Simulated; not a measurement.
Reactions of AlBH6OSi (`OB[SiH2][AlH2]`).

Isolated molecules relaxed with PBE0-D4/def2-TZVP; ΔE leaves out vibrations. CCSD(T)/CBS is the MP2 limit (def2-TZVPP, def2-QZVPP) plus CCSD(T) − MP2 in def2-TZVPP, frozen cores. This one scheme is used for every species. Functionals use def2-TZVPP. def2 core potentials past Kr. For Te outer-core shells are correlated without core-valence functions, which leaves a few kJ/mol of doubt a bond. One conformer a species, not always the lowest. Close contacts that the SMILES don't draw, and that count in the energies: Al···Te 2.86 Å in `O=C[Te][SiH2][AlH2]`.

```json
{"reaction": "`OB[SiH2][AlH2]` + `O=C[TeH]` → `O=C[Te][SiH2][AlH2]` + `BO`", "CCSD(T)/CBS(def2) (eV)": "-1.11"}
{"reaction": "`OB[SiH2][AlH2]` + `CSC(C)S` → `CB[SiH2][AlH2]` + `CSC(O)S`", "CCSD(T)/CBS(def2) (eV)": "1.80"}
{"reaction": "`OB[SiH2][AlH2]` + `C=CCO` → `C=CC[O][AlH2]` + `OB[SiH3]`", "CCSD(T)/CBS(def2) (eV)": "-1.30"}
{"reaction": "`OB[SiH2][AlH2]` + `[NH2][AlH][CH2][SiH3]` → `[AlH2][SiH2]BC[SiH3]` + `[NH2][AlH][OH]`", "CCSD(T)/CBS(def2) (eV)": "?"}
{"reaction": "`OB[SiH2][AlH2]` + `C=C([SiH3])NC` → `C[SiH2]BO` + `C=C([SiH3])[NH][AlH2]`", "CCSD(T)/CBS(def2) (eV)": "?"}
{"reaction": "`OB[SiH2][AlH2]` + `NCN` → `NC[SiH2][AlH2]` + `NBO`", "CCSD(T)/CBS(def2) (eV)": "?"}
{"reaction": "`OB[SiH2][AlH2]` + `N#CO` → `N#COBO` + `[AlH2][SiH3]`", "CCSD(T)/CBS(def2) (eV)": "-1.48"}
{"reaction": "`OB[SiH2][AlH2]` + H₂ → `OB[SiH3]` + `[AlH3]`", "CCSD(T)/CBS(def2) (eV)": "-0.04"}
{"reaction": "`OB[SiH2][AlH2]` + `N#COCN` → `N#COBO` + `NC[SiH2][AlH2]`", "CCSD(T)/CBS(def2) (eV)": "-1.62"}
{"reaction": "`OB[SiH2][AlH2]` + `N=CS` → `[AlH2]/[N]=C\\S` + `OB[SiH3]`", "CCSD(T)/CBS(def2) (eV)": "-0.83"}
```

Task: Fill in the missing values. (Estimate.)

Result: the program gave: `OB[SiH2][AlH2]` + `[NH2][AlH][CH2][SiH3]` → `[AlH2][SiH2]BC[SiH3]` + `[NH2][AlH][OH]`: -0.15 eV; `OB[SiH2][AlH2]` + `C=C([SiH3])NC` → `C[SiH2]BO` + `C=C([SiH3])[NH][AlH2]`: -1.67 eV; `OB[SiH2][AlH2]` + `NCN` → `NC[SiH2][AlH2]` + `NBO`: -1.75 eV.

Largest T1 diagnostic: 0.016, for `O=C[TeH]`.

Wall times of runs on species here (2 to 15 atoms): PBE0-D4/def2-TZVPP single point (27 runs), 0.05 to 7 s each; PBE0-D4/def2-TZVP relaxation (27 runs), 0.15 s to 1.9 min each; MP2/def2-QZVPP single point (19 runs), 7 to 55 s each; PBE0-D4/def2-TZVP vibrational analysis (19 runs), 0.15 s to 4.4 min each. They ran on 2 to 4 threads of various AMD EPYC, Arm Neoverse and Intel Xeon processors (where recorded). Some hosts were shared with other jobs. The program was a development build.
